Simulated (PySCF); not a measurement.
Zero-point energy (kcal/mol) of eight compounds of closed-shell metals: PBE-D3(BJ) beside B3LYP-D3(BJ), computed with PySCF for isolated molecules in the bases named; differences from unrounded values. The eight are the first of their class met in an unordered collection, after screening for sound electronic states; none was chosen by its value. Each level has its own optimised geometry.

| molecule | basis | B3LYP-D3(BJ) | PBE-D3(BJ) | difference |
|---|---|---|---|---|
| Al(All)(H)(OMe) (C4H9AlO), SMILES [CH2](C=C)[AlH][O]C | def2-SVP | 74.07 | 72.16 | -1.91 |
| Al(Cl)(Me)(Et) (C3H8AlCl), SMILES [Cl][Al]([CH2]C)[CH3] | def2-SVP | 63.31 | 61.79 | -1.52 |
| Al(F)(Cl)2(OH2) (AlCl₂FH₂O), SMILES O.[F][Al]([Cl])[Cl] (of its parts, which are bonded in the computed structure), neutral, multiplicity 1 | def2-SVP | 19.66 | 19.18 | -0.49 |
| Al(F)2(Et) (C₂H₅AlF₂), SMILES C[CH2][Al]([F])[F] | def2-SVP | 43.66 | 42.58 | -1.08 |
| Al(F)2(Me)(SH2) (CH₅AlF₂S), SMILES S.[CH3][Al]([F])[F] (of its parts, which are bonded in the computed structure), neutral, multiplicity 1 | def2-SVP | 36.68 | 35.73 | -0.95 |
| Ga(Cl)3(OH2) (Cl3GaH2O), SMILES O.[Cl][Ga]([Cl])[Cl] (of its parts, which are bonded in the computed structure), neutral, multiplicity 1 | def2-SVP | 18.22 | 17.78 | -0.45 |
| Al(F)(OH)(SMe) (CH₄AlFOS), SMILES C[S][Al]([OH])[F] | def2-SVP | 34.77 | 33.88 | -0.89 |
| Al(F)(Br)(Et) (C₂H₅AlBrF), SMILES C[CH2][Al]([F])[Br] | def2-SVP | 42.78 | 41.73 | -1.05 |

PBE-D3(BJ) lies below B3LYP-D3(BJ) in 8 and above it in 0 of the eight; the mean signed difference is -1.04 and the largest -1.91 kcal/mol.
